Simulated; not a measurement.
Problem. Coulomb parameter of the 5f shell of the fermium ion Fm3+ in the model configuration [Rn] 5f10 7s1, as a second difference U = [E(n + 0.5) + E(n - 0.5) - 2 E(n)] / (0.5)^2 with all orbitals relaxed. "Bare": the charge of the atom changes with n. "Screened": the 7s shell takes up the change at fixed total charge, which measures U(5f,5f) + U(7s,7s) - 2 U(5f,7s). All-electron calculation, scalar-relativistic Kohn-Sham, r2SCAN, spin-unpolarised, spherical densities, finite nucleus; meta-GGA in the generalised Kohn-Sham scheme; Fermi nuclear charge, rms radius 5.89 fm (estimated from 0.836 A^(1/3) + 0.57 fm). Program: a radial shooting solver on a logarithmic mesh with Libxc functionals. Estimate both.

Solution. U(bare) = 16.602 eV, U(screened by 7s) = 4.653 eV, against the Slater integral F0(5f,5f) = 24.094 eV with frozen orbitals.

Timing: 5 timed runs behind this took 0.19 to 0.22 s of wall time each (median 0.21 s), on one thread (processor not recorded).
